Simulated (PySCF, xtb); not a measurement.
C4H6F2, SMILES F[C@H]1CC[C@@H]1F.

Harmonic wavenumbers (cm⁻¹) from xtb with GFN2-xTB at its own minimum, in rising order: 100, 287, 312, 419, 494, 628, 815, 850, 956, 1019, 1047, 1067, 1096, 1100, 1132, 1176, 1188, 1201, 1235, 1236, 1287, 1320, 1452, 1467, 2961, 2972, 3028, 3036, 3038, 3043.

Problem. What does PBE-D3(BJ)/def2-SVP in PySCF give at its own minimum? (An estimate is asked for; the answer gives what the named calculation found.)

Solution. 156, 261, 329, 420, 510, 580, 775, 793, 903, 921, 1005, 1070, 1095, 1096, 1148, 1150, 1187, 1197, 1218, 1233, 1325, 1372, 1402, 1433, 2977, 2987, 3016, 3016, 3082, 3089. Paired by order, the mean absolute difference is 28 cm⁻¹ and the zero-point energies are 58.6 and 58.3 kcal/mol.
